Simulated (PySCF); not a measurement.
Electron correlation in Rn⁶⁺ (radon, charge +6)

Starting occupation: [Xe] 4f14 5d10 6s2. Calculation: PySCF 2.14, in x2c-TZVPPall-2c with one added diffuse shell each of s, p, d, f type (12s12p10d4f, 126 functions); X2C-1e with screened-nucleus spin-orbit coupling, Gaussian nucleus. Frozen: [Kr] 4d10 4f14; 20 electrons correlated; the 24 highest virtual spinors left out.

MP2 pair energies summed by pair of shells (mhartree):

| pair | energy | share (%) |
| --- | --- | --- |
| 5d3/2-5d5/2 | -123.44 | 23.5 |
| 5d5/2-5d5/2 | -90.24 | 17.2 |
| 5d5/2-6s1/2 | -64.46 | 12.3 |
| 5d3/2-6s1/2 | -42.44 | 8.1 |
| 5d3/2-5d3/2 | -39.83 | 7.6 |
| 5d5/2-5p3/2 | -27.85 | 5.3 |
| 6s1/2-6s1/2 | -22.24 | 4.2 |
| 5d3/2-5p3/2 | -19.90 | 3.8 |
| 5d5/2-5p1/2 | -14.61 | 2.8 |
| 5p3/2-5p3/2 | -12.55 | 2.4 |
| 5p1/2-5p3/2 | -11.10 | 2.1 |
| 5d5/2-5s1/2 | -10.24 | 2.0 |
| 5d3/2-5p1/2 | -9.42 | 1.8 |
| 5p3/2-6s1/2 | -9.21 | 1.8 |
| 5p3/2-5s1/2 | -6.84 | 1.3 |
| 5d3/2-5s1/2 | -6.82 | 1.3 |
| 5p1/2-6s1/2 | -3.61 | 0.7 |
| 5p1/2-5s1/2 | -3.46 | 0.7 |
| 5p1/2-5p1/2 | -3.12 | 0.6 |
| 5s1/2-5s1/2 | -2.13 | 0.4 |
| 5s1/2-6s1/2 | -1.15 | 0.2 |

Total MP2 correlation energy: -524.68 mhartree.

The virtual space was cut to 106 spinors, which keep -520.64 of the -524.68 mhartree of MP2 correlation.

```
level  correlation energy (mhartree)
 CCSD                        -486.04
```

Diagnostics: T1 = 0.0024, largest double amplitude 0.072.

**Question.** Is a single reference adequate?

**Answer.** Mostly. T1 lies below 0.03, but a double amplitude of this size points to a near-degeneracy that CCSD handles and MP2 describes poorly.

This basis was not built for core-valence correlation, so the inner-shell part is incomplete.

Of two timed runs behind this, the shorter needed 2.3 s of wall time and the longer 3.4 min, on 4 threads of Arm Neoverse V2. The hosts were shared with other jobs, which can slow a run. Work shared with other runs, such as the integrals, isn't counted.
